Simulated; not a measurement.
A set of 12 reactions (redistribution), with CCSD(T)/CBS values in kJ/mol:

```tsv
reaction	ΔE
`[CH3][GeH2][Se]C` + `C[O][GeH2][OH]` → `C[Se][GeH2][OH]` + `C[O][GeH2][CH3]`	0.3
`[NH2][W](=[O])(=[O])[Cl]` + `CC#C[O][GeH3]` → `[CH3][W](=[O])(=[O])[Cl]` + `NC#C[O][GeH3]`	134.8
`[OH][Al]([Cl])[O][SiH3]` + `CC(O)(F)[SeH]` → `OC(F)([SiH3])[SeH]` + `C[O][Al]([OH])[Cl]`	225.3
`[CH3][Mo]([OH])(=[S])=[S]` + `C=C(F)B[SiH3]` → `[CH3][Mo]([F])(=[S])=[S]` + `C=C(O)B[SiH3]`	-32.1
`BOB[SiH2][AlH2]` + `CB[SiH2]N` → `BOB[SiH3]` + `N[SiH2]B[CH2][AlH2]`	-55.3
`C[SiH](S)CF` + `[OH][Al]([F])[SH]` → `C[SiH](F)CF` + `[OH][Al]([SH])[SH]`	-4.3
`BN1B[SiH2]1` + `[CH3][Zn][F]` → `[BH2][Zn][F]` + `CN1B[SiH2]1`	153.7
`CCB(N)S` + `BB(O)Br` → `CCB(S)Br` + `BB(N)O`	22.3
`BN[SiH2]O` + `[NH2][Ti]([F])([F])[F]` → `BN[SiH2]F` + `[NH2][Ti]([OH])([F])[F]`	-4.5
`[SiH3]N[SiH2]O[SiH3]` + `C=[N][InH2]` → `C=N[SiH2]N[SiH3]` + `[SiH3][O][InH2]`	11.7
`[CH3][Mg][Cl]` + `[OH][Zr]([OH])([F])[SH]` → `[CH3][Mg][F]` + `[OH][Zr]([OH])([SH])[Cl]`	30.2
`CSS[SiH2][SiH3]` + `O[SiH]([SiH3])S` → `O[SiH](S)[SiH2][SiH3]` + `CSS[SiH3]`	-4.6
```

Isolated molecules relaxed with PBE0-D4/def2-TZVP; ΔE leaves out vibrations. CCSD(T)/CBS is the MP2 limit (def2-TZVPP, def2-QZVPP) plus CCSD(T) − MP2 in def2-TZVPP, frozen cores. DFT in def2-TZVPP. B3LYP here is the variant with VWN-RPA as its local correlation; programs differ in this. Elements past krypton have def2 core potentials. For Br, Ge, In, Mg, Mo, Se, Ti, W, Zr outer-core shells are correlated without core-valence functions, which leaves a few kJ/mol of doubt a bond. Scalar relativity is left out up to krypton. One conformer a species, not always the lowest. Close contacts that the SMILES don't draw, and that count in the energies: H···Al 1.86 Å in `N[SiH2]B[CH2][AlH2]`.

(1) Give the mean, mean absolute and largest difference (level minus CCSD(T)/CBS, kJ/mol) for: r2SCAN-D4, PBE0-D4, B3LYP-D4, ωB97X-V, ωB97M-V, r2SCAN, B3LYP, MP2/def2-TZVPP, HF/def2-QZVPP, MP2/def2-QZVPP, SCS-MP2/def2-QZVPP, HF/CBS(def2), MP2/CBS(def2), CCSD/CBS(def2). (Best estimate.)

The largest T1 diagnostic in the set is 0.025, for `[CH3][Mo]([F])(=[S])=[S]` (customary mark 0.02).

CCSD(T)/CBS is a level of theory with its own doubt, and the functionals carry their triple-zeta basis error, so these figures describe this set and don't rank the functionals.

## Answers

(1) The calculation gave: 
| level | mean | mean absolute | largest |
| --- | --- | --- | --- |
| r2SCAN-D4 | 0.8 | 3.8 | 10.2 |
| PBE0-D4 | -0.4 | 4.9 | -12.8 |
| B3LYP-D4 | 1.1 | 4.4 | 16.7 |
| ωB97X-V | 0.8 | 3.9 | 9.3 |
| ωB97M-V | 0.0 | 3.3 | 7.5 |
| r2SCAN | 0.8 | 4.1 | 10.2 |
| B3LYP | 1.9 | 5.5 | 25.6 |
| MP2/def2-TZVPP | 0.6 | 3.7 | -11.6 |
| HF/def2-QZVPP | 7.3 | 9.2 | 35.7 |
| MP2/def2-QZVPP | 0.3 | 3.7 | -11.2 |
| SCS-MP2/def2-QZVPP | 0.7 | 1.8 | 6.1 |
| HF/CBS(def2) | 7.3 | 9.1 | 35.6 |
| MP2/CBS(def2) | 0.2 | 3.7 | -10.4 |
| CCSD/CBS(def2) | 1.2 | 1.6 | 6.9 |

Wall-clock times of runs on species here (5 to 14 atoms): PBE0-D4/def2-TZVPP single point (48 runs), 0.75 to 8.5 s each on 2 to 4 threads, plus one NVIDIA H100 GPU for one of the runs; r2SCAN-D4/def2-TZVPP single point (48 runs), 1.4 to 11 s each on 2 to 4 threads, plus one NVIDIA H100 GPU for one of the runs; wB97X-V/def2-TZVPP single point (48 runs), 2.3 to 19 s each on 2 to 4 threads, plus one NVIDIA H100 GPU for one of the runs; MP2/def2-QZVPP single point (44 runs), 3 to 42 s each on 2 to 4 threads, plus one NVIDIA H100 GPU for 4 of the runs; CCSD(T)/def2-QZVPP single point (2 runs), 50 s to 1.7 min each on 4 threads; PBE0-D4/def2-TZVP vibrational analysis (37 runs), 12 s to 7.1 min each on 2 to 4 threads. They ran on various AMD EPYC, Arm Neoverse and Intel Xeon processors (where recorded). Some hosts and some GPUs were shared, and the program was a development build.
